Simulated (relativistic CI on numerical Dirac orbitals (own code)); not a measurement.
These numbers are calculated, not measured: Dirac-Coulomb-Breit CI, orbitals from a KLI potential per configuration, model QED (radiative potential, 1s self-energy scaled to tabulated hydrogen-like ionisation energies up to Z = 110 and extrapolated), unscaled Slater integrals (own radial code, finite nucleus).

Configurations in the expansion (outside the closed core 1s2): 2s, 2p, 3s, 3p, 3d, 4s, 4p, 4d, 4f, 5s, 5p, 5d, 5f, 5g, 6s, 6p, 6d. Levels of other configurations are missing.

At this charge energies of transitions that change n are usually good to better than 1 %, and those within a shell (Δn = 0) to a few per cent.

Outline of the computed level scheme of Mc CXIII. Lowest level of each configuration: 2s 2S_1/2 at 0.0 eV; 2p 2P°_1/2 at 236.6 eV; 3s 2S_1/2 at 34686.7 eV; 3p 2P°_1/2 at 34728.1 eV; 3d 2D_3/2 at 38802.3 eV; 4s 2S_1/2 at 46126.4 eV; 4p 2P°_1/2 at 46140.2 eV; 4d 2D_3/2 at 47818.8 eV; 4f 2F°_5/2 at 48172.5 eV.

Some strong electric-dipole decays among the lowest 15 levels: 3d 2D_3/2 → 2p 2P°_1/2 (1.1e+16 s⁻¹); 3d 2D_5/2 → 2p 2P°_3/2 (1.0e+16 s⁻¹); 3p 2P°_1/2 → 2s 2S_1/2 (7.1e+15 s⁻¹); 4d 2D_3/2 → 2p 2P°_1/2 (4.6e+15 s⁻¹); 4d 2D_5/2 → 2p 2P°_3/2 (3.4e+15 s⁻¹); 3s 2S_1/2 → 2p 2P°_3/2 (2.8e+15 s⁻¹); 4p 2P°_1/2 → 2s 2S_1/2 (2.7e+15 s⁻¹); 4f 2F°_5/2 → 3d 2D_3/2 (2.3e+15 s⁻¹).

Cost: the calculation behind this took 2.4 s on one thread (processor not recorded).
